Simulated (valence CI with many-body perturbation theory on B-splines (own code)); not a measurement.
# Ac LVIII: what the settings do

Computed by relativistic CI+MBPT: four valence electrons over a frozen Dirac-Fock core [Ar] 3d10, radial functions for each j: 6 s, 6 p, 5 d, 3 f, 1 g, with the one-electron correlation potential Σ1, the two-electron term Σ2, the three-electron term Σ3, Breit, model QED; selected CI, second order for the rest, scaled by the run's own slope (own B-spline code, finite nucleus).

The last digits are not significant, and no measured levels were compared; by estimate large intervals hold to a few tenths of a per cent, small ones and those within an open d or f shell to about a per cent.

The reference run has the lowest level (4s^2 4p1/2^2) J=0 and an ionisation energy of 3813.18 eV. Its largest variational space holds 9999 state functions.

Levels are named by their leading jj configuration (3d3/2^4 stands for four electrons in 3d with j = 3/2), which in mixed levels can hold well under half, so a name can repeat and another be missing.

Changed runs:
A. scale of Σ2 1 → 0.5
B. Breit term on → off; QED terms on → off
C. highest l with Σ1, explicit Σ2 and valence Breit (higher l get mean screening factors) 3 → 2; cutoff of virtual states (hartree) 15842 → 24840
D. scale of Σ1 1 → -1 (bad on purpose)

Excitation energies of the reference run in cm⁻¹, and shifts in cm⁻¹:

```tsv
Level	Reference	A	B	C	D
(4s^2 4p1/2 4p3/2) J=1	2050110	-1293	+21670	-32	-6968
(4s^2 4p1/2 4p3/2) J=2	2094780	-1021	+22444	-14	-6971
(4s 4p1/2^2 4p3/2) J=2	3160440	-1414	+25842	-34	-4193
(4s 4p1/2^2 4p3/2) J=1	3313050	+1222	+25492	+3.8	-4123
(4s^2 4p1/2 4d3/2) J=2	3719100	-475	+31497	+180	-1491
(4s^2 4p1/2 4d3/2) J=1	3919840	+4357	+30650	+244	-1719
(4s^2 4p3/2^2) J=2	4179490	-2192	+43470	-29	-13925
(4s^2 4p1/2 4d5/2) J=2	4254110	+2179	+37748	+181	-4290
(4s^2 4p1/2 4d5/2) J=3	4264290	+1513	+38978	+211	-4287
(4s^2 4p3/2^2) J=0	4276130	-1577	+42555	+45	-13944
(4s 4p1/2^2 4d3/2) J=1	4842200	-243	+33844	+178	+1262
(4s 4p1/2^2 4d3/2) J=2	4883500	-45	+34610	+197	+1209
Ionisation energy (eV)	3813.18	-0.22	+6.33	-0.0074	-4.26
```

Cost: 5 timed runs behind this needed 23 to 29 s of wall time each (median 28 s), on one thread of Arm Neoverse V1. The hosts were shared, so the times are rough.
